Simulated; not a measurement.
Reactions of CH₃BClFO, SMILES `OC(F)BCl`.

Isolated molecules relaxed with PBE0-D4/def2-TZVP; ΔE leaves out vibrations. CBS: MP2 limit from def2 TZ/QZ plus the TZ coupled-cluster correction, frozen cores. This one scheme is used for every species, atoms too. Open shells (•) are unrestricted, without spin–orbit coupling. Spin–orbit coupling would lower the free atoms: a little for B, C, Cl, F, O. For Se outer-core shells are correlated without core-valence functions, so the limit isn't a true one: a few kJ/mol of doubt a bond, and 10 to 20 or more in all where bonds break to atoms. Scalar relativity is left out up to krypton. One conformer a species, not always the lowest. Close contacts that the SMILES don't draw, and that count in the energies: O···B 1.66 Å in `BC(O)O`; O···B 1.70 Å in `BC(O)OBCl`; Cl···Al 2.55 Å in `[CH3][Al]([CH3])[O]BCl`.

Order these by ΔE at CCSD(T)/CBS, lowest first. (Estimate.)
A. `OC(F)BCl` + H–F → `OC(F)F` + `BCl`
B. `OC(F)BCl` + `BC(O)O` → `BC(O)OBCl` + `OCF`
C. `OC(F)BCl` + H₂ → `FCBCl` + H₂O
D. `OC(F)BCl` → `[CH]F` + `OBCl`
E. `OC(F)BCl` + CH₄ → `CBC(O)F` + HCl
F. `OC(F)BCl` → B• + C• + Cl• + F• + 3 H• + O•
G. `OC(F)BCl` + `[SiH3][SeH]` → `[SiH3][Se]BCl` + `OCF`
H. `OC(F)BCl` + `[CH3][Al]([CH3])[OH]` → `[CH3][Al]([CH3])[O]BCl` + `OCF`

H (-181.3 kJ/mol), B (-144.0 kJ/mol), G (-92.9 kJ/mol), C (-83.6 kJ/mol), A (+9.7 kJ/mol), E (+94.0 kJ/mol), D (+192.9 kJ/mol), F (+2972.7 kJ/mol).

Largest T1 diagnostic: 0.018, for `[CH]F`.

Wall-clock times of runs on species here (2 to 13 atoms): PBE0-D4/def2-TZVP relaxation (19 runs), 0.15 s to 2.2 min each on 2 to 4 threads, plus one NVIDIA H100 GPU for one of the runs; PBE0-D4/def2-TZVP vibrational analysis (16 runs), 0.15 s to 4.7 min each on 2 to 4 threads. They ran on various AMD EPYC and Arm Neoverse processors (where recorded). Some hosts and some GPUs were shared, so the times are rough. The program was a development build.
